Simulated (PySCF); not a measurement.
**Substituent effects on chemical shifts**

Parent skeleton `[CH3:1][SiH:2]([SiH3:3])[SiH3:4]`; one hydrogen on atom 2 is replaced by X. Hydrogens on one atom are averaged.

All values are calculated (PySCF): GFN2-xTB geometry, shieldings: GIAO PBE0/pcSseg-1. Fast rotation and ring inversion assumed for equivalent nuclei, no relativistic terms, in vacuum, one conformer.

References, each an isolated molecule treated in the same way: TMS for ¹³C and ²⁹Si and ¹H.

Parent (X = H): C1 -7.1, Si2 -88.2, Si3/Si4 -113.5, H(C1) 0.29, H(Si3)/H(Si4) 3.47 ppm. Effects are Δδ = δ(X) − δ(H), positive for deshielding.

(1) Give Δδ (ppm) for X = CH2OCH3, COCH3, OCHO, CH2CF3, COOCH3, NMe2, CH2CN, NHCOCH3, CN.

(2) Which position responds most, and to which substituents?

Answers

(1) 
```
      X                          SMILES     C1     Si2  Si3/Si4  H(C1)  H(Si3)/H(Si4)
CH2OCH3        COC[Si](C)([SiH3])[SiH3]   +2.5   +42.0     +3.6  -0.11          -0.01
  COCH3     CC(=O)[Si](C)([SiH3])[SiH3]   +2.0   +25.2     +2.2  +0.09          +0.13
   OCHO       C[Si]([SiH3])([SiH3])OC=O  +11.3  +104.2     +1.8  +0.36          +0.26
 CH2CF3  C[Si]([SiH3])([SiH3])CC(F)(F)F   +5.0   +40.8     +7.7  +0.03          +0.12
 COOCH3    COC(=O)[Si](C)([SiH3])[SiH3]   +3.0   +26.3     +4.3  +0.17          +0.10
   NMe2      CN(C)[Si](C)([SiH3])[SiH3]   +8.8   +75.6     -8.9  +0.24          -0.09
  CH2CN       C[Si]([SiH3])([SiH3])CC#N   +6.0   +49.4     +2.5  +0.06          +0.16
NHCOCH3    CC(=O)N[Si](C)([SiH3])[SiH3]   +6.9   +57.3    +10.9  +0.05          +0.04
     CN        C[Si]([SiH3])([SiH3])C#N   +4.9   +14.6     +5.0  +0.29          +0.18
```

(2) Si2: from +14.6 ppm with CN to +104.2 ppm with OCHO.

Timing: 10 timed runs behind this (PBE0/pcSseg-1 NMR shielding; inputs of 14 to 22 atoms) needed 13 to 62 s of wall time each (median 41 s), on one thread of Arm Neoverse N1 or Arm Neoverse V1. The hosts were shared, so the times are rough.
